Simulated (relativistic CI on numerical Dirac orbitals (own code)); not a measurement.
Method of calculation: Dirac-Coulomb-Breit CI, KLI orbitals optimised for each configuration, a model potential for QED, unscaled Slater integrals (own radial code, finite nucleus).

CI space (outside the closed core 1s2): 2s2 2p2, 2s 2p3, 2p4, 2s2 2p 3s, 2s2 2p 3p, 2s2 2p 3d, 2p3 3s, 2p3 3p, 2s 2p2 3s, 2p3 3d, 2s 2p2 3p, 2s2 2p 4s, 2s 2p2 3d, 2s2 2p 4p, 2s2 2p 4d, 2s2 2p 4f, 2s2 3s2, 2s2 3s 3p, 2s2 3s 3d, 2s2 2p 5s, 2s2 3p2, 2s2 2p 5p, 2s2 2p 5d, 2s2 2p 5f, 2s2 2p 5g, 2s2 3p 3d, 2s2 3d2, 2s 2p 3s2, 2s 2p2 4s, 2s 2p2 4p, 2s 2p 3s 3p, 2s 2p2 4d, 2s 2p2 4f, 2s 2p 3s 3d, 2s 2p 3p2, 2s 2p 3p 3d. Levels of other configurations are missing.

At this charge energies of transitions that change n are usually good to better than 1 %, and those within a shell (Δn = 0) to a few per cent.

Outline of the computed level scheme of Sg CI. Lowest level of each configuration: 2s2 2p2 3P_0 at 0.0 eV; 2s 2p3 3P°_2 at 8830.8 eV; 2p4 3P_2 at 17883.6 eV; 2s2 2p 3s 3P°_0 at 25930.6 eV; 2s2 2p 3p 3D_1 at 26079.0 eV; 2s 2p2 3s 5P_1 at 26456.5 eV; 2s 2p2 3p 3P°_1 at 26625.3 eV; 2s2 2p 3d 3F°_2 at 28666.7 eV; 2s 2p2 3d 3D_1 at 29198.4 eV.

Some strong electric-dipole decays among the lowest 43 levels: 2s2 2p 3d 3D°_1 → 2s2 2p2 3P_0 (9.9e+15 s⁻¹); 2s 2p2 3d 3D_3 → 2s 2p3 3P°_2 (6.8e+15 s⁻¹); 2s2 2p 3d 3F°_3 → 2s2 2p2 1D_2 (6.8e+15 s⁻¹); 2s 2p2 3d 3D_2 → 2s 2p3 1P°_1 (6.1e+15 s⁻¹); 2s2 2p 3d 3P°_2 → 2s2 2p2 3P_1 (6.0e+15 s⁻¹); 2s 2p2 3p 3P°_1 → 2s2 2p2 3P_0 (2.9e+15 s⁻¹); 2s2 2p 3s 3P°_0 → 2s2 2p2 3P_1 (1.7e+15 s⁻¹); 2s 2p2 3s 3P_0 → 2s 2p3 1P°_1 (1.6e+15 s⁻¹).

LS names give the leading component of a level, which can be under half, so a name can repeat, a term be missing and a line seem to break the LS rules.

Cost: the calculation behind this took 4.2 s (wall time) on one thread (processor not recorded).
